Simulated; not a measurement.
# Molecular dynamics of Si20BH8Cl3

Input file:

```yaml
accuracy: low
crystal:
  lattice:
    - [7.67918, 0.0, 0.0]
    - [0.0, 7.67918, 0.0]
    - [0.0, 0.0, 20.2555]
  atoms:
    - { symbol: H, position: [0.409392, 0.0, 0.0493693] }
    - { symbol: H, position: [0.090608, 0.0, 0.0493693] }
    - { symbol: H, position: [0.909392, 0.0, 0.0493693] }
    - { symbol: H, position: [0.590608, 0.0, 0.0493693] }
    - { symbol: H, position: [0.409392, 0.5, 0.0493693] }
    - { symbol: H, position: [0.090608, 0.5, 0.0493693] }
    - { symbol: H, position: [0.909392, 0.5, 0.0493693] }
    - { symbol: H, position: [0.590608, 0.5, 0.0493693] }
    - { symbol: Si, position: [0.25, 0.0, 0.0920984] }
    - { symbol: Si, position: [0.75, 0.0, 0.0920984] }
    - { symbol: Si, position: [0.25, 0.5, 0.0920984] }
    - { symbol: Si, position: [0.75, 0.5, 0.0920984] }
    - { symbol: Si, position: [0.25, 0.25, 0.1591173] }
    - { symbol: Si, position: [0.75, 0.25, 0.1591173] }
    - { symbol: Si, position: [0.25, 0.75, 0.1591173] }
    - { symbol: Si, position: [0.75, 0.75, 0.1591173] }
    - { symbol: Si, position: [0.0, 0.25, 0.2261361] }
    - { symbol: Si, position: [0.5, 0.25, 0.2261361] }
    - { symbol: Si, position: [0.0, 0.75, 0.2261361] }
    - { symbol: Si, position: [0.5, 0.75, 0.2261361] }
    - { symbol: Si, position: [0.0, 0.0, 0.2931549] }
    - { symbol: Si, position: [0.5, 0.0, 0.2931549] }
    - { symbol: Si, position: [0.0, 0.5, 0.2931549] }
    - { symbol: Si, position: [0.5, 0.5, 0.2931549] }
    - { symbol: Si, position: [0.25, 0.0969069, 0.358199] }
    - { symbol: Si, position: [0.75, 0.0969069, 0.358199] }
    - { symbol: Si, position: [0.25, 0.4030931, 0.3404261] }
    - { symbol: Si, position: [0.75, 0.4030931, 0.3404261] }
    - { symbol: B, position: [0.5709866, 0.6448831, 0.5625953] }
    - { symbol: Cl, position: [0.7700394, 0.5366263, 0.5754807] }
    - { symbol: Cl, position: [0.5652106, 0.8713911, 0.5754807] }
    - { symbol: Cl, position: [0.3777099, 0.5266318, 0.5754807] }
basis:
  ecutwfc: 420.0
kpoints:
  mp_grid: { grid: [1, 1, 1] }
hamiltonian:
  xc: lda
  pseudopotentials: { kind: paw, paw: { folder: soft_1 } }
scf:
  occupations: { method: fermi_dirac, width: 0.05 }
  lower_state_search: "off"
md:
  timestep: 0.75
  n_steps: 420
  ensemble: nve
  initial_velocities: zero
  seed: 765770
  initial_site_velocities:
    - { site: 28, velocity: [0.001388, 0.0, -0.003814] }
    - { site: 29, velocity: [0.001388, 0.0, -0.003814] }
    - { site: 30, velocity: [0.001388, 0.0, -0.003814] }
    - { site: 31, velocity: [0.001388, 0.0, -0.003814] }
  constraints: [{ sites: [0, 1, 2, 3, 4, 5, 6, 7, 8, 9, 10, 11] }]
```

Launched with:

```bash
$ dft run input.yaml --threads 1 --pin off --max-ram 3072MiB --backend cpu --events-out ev --progress --plain --runs-dir out
```

It starts from an unrelaxed structure (largest force component 2.00 eV/Å).

Output, in part (step lines):

```
md step     0: t =     0.00 fs  T =    38.7 K  F+E_penalty+E_count = -15566.68519993 eV  E_kin = 0.100015 eV  conserved = -15566.58518508 eV  (17 SCF iters)
md step     1: t =     0.75 fs  T =    39.6 K  F+E_penalty+E_count = -15566.68766112 eV  E_kin = 0.102474 eV  conserved = -15566.58518674 eV  (7 SCF iters)
md step     2: t =     1.50 fs  T =    42.3 K  F+E_penalty+E_count = -15566.69455211 eV  E_kin = 0.109360 eV  conserved = -15566.58519176 eV  (8 SCF iters)
md step     3: t =     2.25 fs  T =    46.6 K  F+E_penalty+E_count = -15566.70579161 eV  E_kin = 0.120592 eV  conserved = -15566.58520007 eV  (9 SCF iters)
md step     4: t =     3.00 fs  T =    52.6 K  F+E_penalty+E_count = -15566.72124631 eV  E_kin = 0.136035 eV  conserved = -15566.58521150 eV  (9 SCF iters)
md step     5: t =     3.75 fs  T =    60.2 K  F+E_penalty+E_count = -15566.74073320 eV  E_kin = 0.155507 eV  conserved = -15566.58522588 eV  (3 SCF iters)
md step     6: t =     4.50 fs  T =    69.2 K  F+E_penalty+E_count = -15566.76402264 eV  E_kin = 0.178780 eV  conserved = -15566.58524294 eV  (2 SCF iters)
md step     7: t =     5.25 fs  T =    79.5 K  F+E_penalty+E_count = -15566.79084236 eV  E_kin = 0.205580 eV  conserved = -15566.58526240 eV  (3 SCF iters)
[... lines left out ...]
```

The steps, from the saved trajectory:

```tsv
time (fs)	T (K)	potential energy less start (eV)	conserved less start (meV/atom)
0.0	39	0.000	0.00
10.5	179	-0.363	-0.01
21.0	359	-0.830	-0.01
31.5	379	-0.880	-0.01
42.0	381	-0.885	-0.01
52.5	451	-1.066	-0.01
63.0	505	-1.205	-0.01
73.5	525	-1.258	-0.01
84.0	599	-1.448	-0.01
94.5	663	-1.614	-0.01
105.0	695	-1.697	-0.01
115.5	679	-1.657	-0.01
126.0	598	-1.446	-0.01
136.5	382	-0.887	-0.01
147.0	259	-0.570	0.00
157.5	469	-1.112	-0.01
168.0	624	-1.513	-0.02
178.5	453	-1.071	-0.01
189.0	332	-0.758	0.00
199.5	471	-1.119	-0.02
210.0	483	-1.148	-0.01
220.5	390	-0.909	0.00
231.0	546	-1.312	-0.01
241.5	785	-1.929	-0.02
252.0	796	-1.958	-0.02
262.5	607	-1.470	-0.01
273.0	536	-1.286	-0.01
283.5	551	-1.325	-0.01
294.0	483	-1.148	-0.01
304.5	427	-1.005	-0.01
315.0	444	-1.049	-0.01
```

All steps were run. The conserved energy stayed within 0.022 meV per atom of its start (net change -0.012 meV per atom), so the integration is sound. A run of 0.32 ps of so small a system gives no equilibrium averages. Limits of this set-up: coarse k mesh, slab without dipole correction, no dispersion correction for a molecule that may bind weakly, PAW files made for another functional, low accuracy level.

Mean squared displacements from the first frame to the last: H 0.00 Å², Si 0.25 Å², B 1.83 Å², Cl 2.42 Å².

Last frame:

```xyz
32
Lattice="7.6792 0.0000 0.0000 0.0000 7.6792 0.0000 0.0000 0.0000 20.2555" Properties=species:S:1:pos:R:3
H 3.144 0.000 1.000
H 0.696 0.000 1.000
H 6.983 0.000 1.000
H 4.535 0.000 1.000
H 3.144 3.840 1.000
H 0.696 3.840 1.000
H 6.983 3.840 1.000
H 4.535 3.840 1.000
Si 1.920 0.000 1.865
Si 5.759 0.000 1.865
Si 1.920 3.840 1.865
Si 5.759 3.840 1.865
Si 1.921 1.855 3.237
Si 5.762 1.851 3.501
Si 1.919 5.761 3.202
Si 5.758 5.746 3.080
Si 0.090 1.623 4.556
Si 3.753 1.626 4.562
Si -0.058 5.494 4.693
Si 3.896 5.496 4.693
Si -0.193 -0.242 6.083
Si 4.033 -0.244 6.090
Si -0.091 3.450 6.035
Si 3.928 3.456 6.048
Si 1.919 0.277 6.247
Si 5.762 0.292 7.581
Si 1.918 2.547 6.199
Si 5.761 2.060 6.161
B 4.821 4.920 10.115
Cl 6.339 4.128 10.185
Cl 4.773 6.638 10.117
Cl 3.353 4.044 10.193
```

The run took 23 min on 1 thread of Arm Neoverse V1 (shared host), peak memory 0.73 GiB.
